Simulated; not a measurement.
Species: B2H3, net charge -1, singlet state. 
Coordinates optimised at B3LYP-D3(BJ)/def2-TZVP:
```
B
H 1 1.2141
H 1 1.2141 2 116.07
B 1 1.5222 2 121.97 3 -180.00
H 4 1.1910 3 154.56 1 -180.00
```
Charge -1, spin multiplicity 1.

Computed values are from the program. Conventions: valence correlation only, UHF/UKS for unpaired electrons, spin-orbit terms neglected. No relativistic terms. CBS marks a two-point X^-3 extrapolation of the correlation energy; Hartree-Fock from the larger set.

What is the highest harmonic wavenumber at B3LYP-D3(BJ)/def2-TZVP?

2654 cm⁻¹.

What is the entropy, 298 K, 1 atm at B3LYP-D3(BJ)/def2-TZVP?

55.7 cal/(mol K), RRHO.

What is the zero-point energy at B3LYP-D3(BJ)/def2-TZVP, harmonic?

72.1 kJ/mol.

What is the T1 diagnostic at CCSD/def2-QZVPPD?

0.022.

What is the total energy at CCSD(T)/CBS(def2-TZVPPD,def2-QZVPPD)?

-51.3177 Eh.
